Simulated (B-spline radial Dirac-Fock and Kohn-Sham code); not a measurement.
**Core and valence levels of Fm⁶⁴⁺**

System: the Fm⁶⁴⁺ ion, [Ar] 3d10 4s2 4p6; nuclear rms radius 5.8852 fm (A = 257).

Input file task.json (cfg lists n, l and occupation; rrms is the nuclear radius in fm):

```json
{"items": [{
  "Z": 100,
  "q": 64,
  "cfg": [[1, 0, 2], [2, 0, 2], [2, 1, 6], [3, 0, 2], [3, 1, 6], [3, 2, 10], [4, 0, 2], [4, 1, 6]],
  "A": 257,
  "rrms": 5.8852,
  "do": ["binding"]
}]}
```

Launch: `python xray_run.py task.json out`

Level of theory: Dirac-Fock ΔSCF + Breit + QED; a radial finite-basis atomic code. No correlation. Energies are counted from the vacuum level.

All terms are in eV, carry their sign (relaxation lowers the binding energy) and add up to the binding energy; ⟨r⟩ is the mean radius of the orbital in the initial state.

```csv
subshell,−ε (Koopmans),relaxation,Gaunt,retardation,self-energy,vacuum polarisation,binding energy,⟨r⟩ (bohr)
1s,146987.7,-69.98,-720.93,71.20,-483.90,137.64,145921.8,0.012
2s,31737.4,-26.71,-94.00,7.78,-84.32,23.49,31563.6,0.049
2p1/2,30810.7,-32.66,-153.51,13.12,-11.33,3.78,30630.1,0.040
2p3/2,24946.9,-25.42,-93.08,22.88,-7.94,-0.65,24842.6,0.051
3s,11059.9,-6.06,-21.53,2.02,-20.45,5.75,11019.6,0.127
3p1/2,10648.7,-7.15,-33.84,2.52,-3.36,1.04,10607.9,0.119
3p3/2,9206.0,-5.28,-20.47,5.24,-2.35,-0.21,9183.0,0.138
3d3/2,8589.1,-7.29,-15.40,1.56,1.12,-0.24,8568.9,0.118
3d5/2,8310.8,-6.55,-11.20,1.72,0.44,-0.22,8295.0,0.124
4s,5280.9,-0.79,-7.41,0.83,-6.83,1.93,5268.7,0.256
4p1/2,5081.9,-0.95,-11.19,0.94,-1.11,0.36,5070.0,0.251
4p3/2,4592.6,-0.70,-6.91,1.95,-0.81,-0.07,4586.1,0.278
```

For the deepest level, K (1s), the Breit terms make up -0.445 % of the binding energy, QED -0.237 % and orbital relaxation -0.048 %.

Spin-orbit splittings: 2p 5787.4 eV, 3p 1424.9 eV, 3d 273.9 eV, 4p 483.9 eV.

Going to the tabulated ground configuration of the next ion removes an electron from N3 (4p3/2), computed at 4586.1 eV. NIST lists 4586 ± 24 eV as the ionisation energy of this species (theoretical), -0.07 eV from the computed value, within the stated uncertainty.
